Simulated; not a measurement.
Task: These are the eigenvalues of the occupied orbitals of an atom or ion with whole-number occupations (hartree). All-electron calculation, scalar-relativistic Kohn-Sham, AM05, spin-unpolarised, spherical densities, point nucleus. Program: a radial shooting solver on a logarithmic mesh with Libxc functionals.

orbital  eigenvalue
1s        -7882.423
2s        -1636.738
2p        -1179.423
3s        -442.3190
3p        -321.3390
3d        -256.5709
4s        -128.9358
4p        -90.01587
4d        -65.43273
4f        -43.29358
5s        -34.98501
5p        -21.92201
5d        -12.83209
6s         -7.15342
5f         -4.61121
6p         -3.46468
6d         -0.96645
7s         -0.81065
7p         -0.18961

Which element is it, and in what charge state? The configuration may be excited.

Result: Z = 116, livermorium, charge 0: Lv in [Rn] 5f14 6d10 7s2 7p4. The list shows which subshells hold electrons but not how many an open one holds; the 1s level, -7882.4 hartree, gives Z - s = 125.6 by -(Z - s)^2/2, which with screening and relativity narrows Z to a few neighbours, and the depths of the outer levels then fix element, charge and occupations together.

The run behind this took 0.21 s (wall time) on one thread (processor not recorded).
